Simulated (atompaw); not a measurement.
## Logarithmic derivatives: Cr, PAW (atompaw)

atompaw 4.2.0.5 input, output lines left out:

```
Cr 24
GGA-PBE scalarrelativistic loggrid 1500 logderivrange -2 5 176
4 4 3 0 0 0
4 0 1
4 1 0
3 2 5
0 0 0
c
c
c
v
c
c
v
v
2
3.00 2.85 2.60 3.00
y
1.55
n
y
0.4
n
y
4.95
n
custom polynom2 7 10 vanderbiltortho sinc
3 0 troulliermartins
1.90
1.90
3.00
3.00
2.45
2.45
```

The phase is arctan(r·u′/u) with u = r·R(r), unwrapped; energies in Ry, scanned from -2 to 5 Ry. A pole is an energy at which the radial function vanishes at the test radius. The pseudo phase is shifted by a multiple of π to meet the all-electron one at the reference energy, and phase errors are pseudo minus all-electron; the curves can meet again beyond the range given. Levels narrower than the energy grid can be missing from the lists of poles.

| channel | radius (bohr) | reference energy (Ry) | poles, all-electron | poles, pseudo | unbroken range about the reference energy with phases within 0.05 rad | phase error 1 Ry above the reference energy (rad) |
| --- | --- | --- | --- | --- | --- | --- |
| s | 3.01 | -0.29 | 1.03 | 1.03 | the whole range | -0.000 |
| p | 3.01 | -0.07 | 1.82 | 1.80, 4.60 | below 2.9 | -0.000 |
| d | 3.01 | -0.21 | -0.09, 3.23 | -0.06, 3.73 | -0.2 to 0.0 | +0.291 |

Note: ghost state, extra bound levels that the all-electron valence spectrum of the same l lacks: s at -75.7 eV. A true bound ghost makes a file unfit for plane-wave use.

Phases in the p channel:

```tsv
E (Ry)	all-electron	pseudo
-2.00	1.318	1.317
-1.76	1.299	1.298
-1.52	1.274	1.274
-1.28	1.243	1.243
-1.04	1.201	1.201
-0.80	1.142	1.141
-0.56	1.050	1.050
-0.32	0.893	0.893
-0.08	0.584	0.584
0.16	-0.035	-0.035
0.40	-0.733	-0.733
0.64	-1.114	-1.114
0.88	-1.302	-1.302
1.12	-1.410	-1.411
1.36	-1.481	-1.482
1.60	-1.532	-1.535
1.84	-1.573	-1.577
2.08	-1.608	-1.615
2.32	-1.641	-1.653
2.56	-1.673	-1.694
2.80	-1.706	-1.746
3.04	-1.745	-1.827
3.28	-1.793	-1.996
3.52	-1.857	-2.643
3.76	-1.952	-4.113
4.00	-2.115	-4.490
4.24	-2.443	-4.617
4.48	-3.117	-4.686
4.72	-3.826	-4.735
4.96	-4.182	-4.777
```

The atompaw run behind this took 5.5 s (wall time) on one thread (processor not recorded).
